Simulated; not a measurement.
Reaction (ligand exchange at the Si–O bond): `C[SiH](O)O[SiH3]` + NH₃ → `C[SiH](N)O[SiH3]` + H₂O

Program: an electronic-structure code. Geometries: PBE0-D4/def2-TZVP. ΔE: electronic, gas phase. CBS: MP2 limit from def2 TZ/QZ plus the TZ coupled-cluster correction, frozen cores. This one scheme is used for every species. Functionals use def2-TZVPP. Each species was taken in one conformer, which may not be the lowest.

```json
{"level": "r2SCAN-D4", "ΔE (kJ/mol)": "47.8"}
{"level": "CCSD(T)/def2-TZVPP", "ΔE (kJ/mol)": "47.0"}
```

Task: What does CCSD(T)/CBS give? (Estimate.)

Result: The calculation gave: +44.5 kJ/mol. The listed levels differ from it by 3.3, 2.5 kJ/mol.

Largest T1 diagnostic among the species: 0.011.

The D4 term adds −4.2 kJ/mol with B3LYP and −2.4 kJ/mol with PBE0; it sums over pairs of atoms, weighted by their polarisabilities, and B3LYP, whose exchange is more repulsive, gets the larger term. In def2-TZVPP, CCSD(T) changes the Hartree–Fock value by −7.8 kJ/mol (the triples alone add −0.8 kJ/mol) and MP2 changes it by −8.9 kJ/mol.

B3LYP here is the variant with VWN-RPA as its local correlation; programs differ in this.

CCSD(T)/CBS has its own doubt, a few kJ/mol and more with outer-core shells, so smaller differences from it don't rank the levels.

Wall-clock times of runs on species here: PBE0-D4/def2-TZVP relaxation (4 runs), 0.8 s to 1.7 min each. They ran on 2 to 4 threads of AMD EPYC 7R13 or Arm Neoverse V1 (where recorded), plus one NVIDIA H100 GPU for one of the runs. Some shared hosts and GPUs; development build.
